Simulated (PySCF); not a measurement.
Isomers of C6H4ClF3, one GFN2-xTB conformer each. Single-point energies are computed at PBE0/pcSseg-1 (PySCF, gas phase, no added dispersion term), electronic only.

```json
{"SMILES": "FC(F)=C(F)C#CCCCl", "GFN2-xTB relative energy (kJ/mol)": "44.6"}
{"SMILES": "C#C/C(=C\\Cl)CC(F)(F)F", "GFN2-xTB relative energy (kJ/mol)": "0.0"}
{"SMILES": "C#CC(=C)[C@@H](Cl)C(F)(F)F", "GFN2-xTB relative energy (kJ/mol)": "37.3"}
```

Conformers: `[F:1][C:2]([F:3])=[C:4]([F:5])[C:6]#[C:7][CH2:8][CH2:9][Cl:10]` with C7–C8–C9–Cl10 180°; `[CH:1]#[C:2]/[C:3](=[CH:4]\[Cl:5])[CH2:6][C:7]([F:8])([F:9])[F:10]` with C2–C3–C6–C7 84°; `[CH:1]#[C:2][C:3](=[CH2:4])[C@@H:5]([Cl:6])[C:7]([F:8])([F:9])[F:10]` with C2–C3–C5–Cl6 -64°.

Task: What does PBE0/pcSseg-1 give for the same structures?

Result: 
```json
{"SMILES": "C#C/C(=C\\Cl)CC(F)(F)F", "PBE0/pcSseg-1 E (Eh)": "-989.92246", "PBE0/pcSseg-1 (kJ/mol)": "0.0", "GFN2-xTB (kJ/mol)": "0.0", "point group": "C1"}
{"SMILES": "C#CC(=C)[C@@H](Cl)C(F)(F)F", "PBE0/pcSseg-1 E (Eh)": "-989.91141", "PBE0/pcSseg-1 (kJ/mol)": "29.0", "GFN2-xTB (kJ/mol)": "37.3", "point group": "C1"}
{"SMILES": "FC(F)=C(F)C#CCCCl", "PBE0/pcSseg-1 E (Eh)": "-989.88923", "PBE0/pcSseg-1 (kJ/mol)": "87.3", "GFN2-xTB (kJ/mol)": "44.6", "point group": "C1"}
```

Both levels put the same isomer lowest; measured from each level's own lowest isomer, the values differ by up to 42.7 kJ/mol (FC(F)=C(F)C#CCCCl: 44.6 against 87.3). 

Task: Which frontier levels, dipoles and rotational constants go with these structures?

Result: 
```tsv
SMILES	HOMO (eV, PBE0/pcSseg-1)	LUMO (eV)	dipole (D)	A, B, C (MHz)
C#C/C(=C\Cl)CC(F)(F)F	-7.29	-1.50	1.91	1951, 658.4, 555.5
C#CC(=C)[C@@H](Cl)C(F)(F)F	-7.68	-1.61	2.49	1362, 1022, 889.0
FC(F)=C(F)C#CCCCl	-7.18	-0.97	0.52	3604, 306.5, 284.6
```

Cost: 3 timed runs behind this (PBE0/pcSseg-1 NMR shielding; inputs of 14 atoms) took 31 to 42 s of wall time each, on one thread of Arm Neoverse V1 or Arm Neoverse V2. The hosts were shared, so the times are rough.
